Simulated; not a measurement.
Values are calculated unless marked as measured or tabulated.
Sum of <r^2> over all electrons (bohr^2) across the periodic table, ions of charge +3 in their NIST ground configurations, period by period with the f blocks last; some elements are not shown. Level of theory: scalar-relativistic Kohn-Sham, LDA (Slater exchange, Perdew-Wang correlation), spin-unpolarised, spherical densities, finite nucleus; Fermi nuclear charge, rms radius of each element as measured or else 0.836 A^(1/3) + 0.57 fm (a radial shooting solver on a logarithmic mesh with Libxc functionals).

B 0.292  C 2.14  N 3.03  O 3.42  F 3.62  Ne 3.71
Mg 3.73  Al 3.69  Si 6.84  P 8.78  S 10.5  Cl 11.5  Ar 12.1
K 12.4  Ca 12.5  Sc 12.5  Ti 13.0  V 13.2  Cr 13.3  Mn 13.3  Fe 13.3  Co 13.2  Ni 13.1  Cu 12.9  Zn 12.7  Ga 12.6  Ge 14.7  As 16.4  Se 18.5  Br 20.0  Kr 21.0
Rb 21.7  Sr 22.2  Zr 24.2  Nb 25.2  Mo 25.9  Tc 26.2  Ru 26.4  Rh 26.4  Pd 26.3  Ag 26.1  Cd 25.9  In 25.7  Sn 28.0  Sb 30.0  Te 32.7  I 34.8  Xe 36.3
Cs 37.4  Ba 38.2  Lu 31.9  Hf 33.6  Ta 34.9  W 35.9  Re 36.6  Os 37.1  Ir 37.4  Pt 37.5  Au 37.6  Hg 37.6  Tl 37.5  Pb 39.5  Bi 41.1  Po 44.2  At 46.6  Rn 48.5
Fr 50.0  Ra 51.1  Lr 46.5  Rf 51.1  Db 50.3  Sg 51.6  Bh 52.5  Hs 55.1
La 38.8  Ce 38.3  Pr 37.8  Nd 37.3  Pm 36.8  Sm 36.3  Eu 35.7  Gd 35.2  Tb 34.7  Dy 34.2  Ho 33.7  Er 33.2  Tm 32.8  Yb 32.3
Ac 52.0  Th 52.3  Pa 52.3  U 52.1  Np 51.7  Pu 51.3  Am 50.8  Cm 50.3  Bk 49.8  Cf 49.2  Es 48.7  Fm 48.1  Md 47.6  No 47.0

Cost: 102 timed runs behind this took 0.04 to 5.1 s of wall time each (median 0.15 s), on one thread (processor not recorded).
